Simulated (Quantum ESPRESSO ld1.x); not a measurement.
The mendelevium ion Md63+, configuration [Kr] 4d2.

Calculated with ld1.x of Quantum ESPRESSO 7.5: Dirac Kohn-Sham, relativistic LDA (MacDonald-Vosko exchange, VWN5 correlation), spin-unpolarised, spherical densities, point nucleus; open shells fill j = l - 1/2 first.

Energy parts (hartree):
| part | energy |
|---|---|
| total | -32423.29 |
| kinetic | 43109.58 |
| electron-nucleus | -80811.66 |
| Hartree | 5579.92 |
| exchange-correlation | -301.12 |

Orbitals (lengths in bohr, moments of r in powers of bohr; <r^-3> diverges for s and p1/2):
orbital  occ.  eigenvalue (hartree)  <r^-3>  small-component weight
1s1/2       2            -5468.7968       -                1.59e-01
2s1/2       2            -1172.3571       -                3.82e-02
2p1/2       2            -1137.8978       -                3.82e-02
2p3/2       4             -914.8292   49380                3.10e-02
3s1/2       2             -402.5805       -                1.36e-02
3p1/2       2             -387.6318       -                1.35e-02
3p3/2       4             -333.2296   13270                1.15e-02
3d3/2       4             -311.6830    2392                1.13e-02
3d5/2       6             -301.1304    1741                1.08e-02
4s1/2       2             -190.6758       -                6.11e-03
4p1/2       2             -183.9929       -                6.02e-03
4p3/2       4             -165.4782    4735                5.33e-03
4d3/2       2             -155.9140   860.5                5.14e-03
4d5/2       0             -152.2729   614.2                4.99e-03

The highest occupied level is 4d3/2 at -4242.6 eV. For comparison, the ionisation energy in NIST's Atomic Spectra Database is 4286 eV (theoretical). In exact Kohn-Sham theory the highest level is minus the ionisation energy, but local and semilocal functionals leave it too shallow, through self-interaction and a potential that decays too fast; potentials with the right tail come closer.

Beside tabulated values, note that spin-unpolarised runs miss the spin-polarisation part of the exchange energy of open shells.

Run time: the run behind this took 0.71 s of wall time on one thread of Intel Xeon at 2.6 GHz. The host was shared with other jobs.
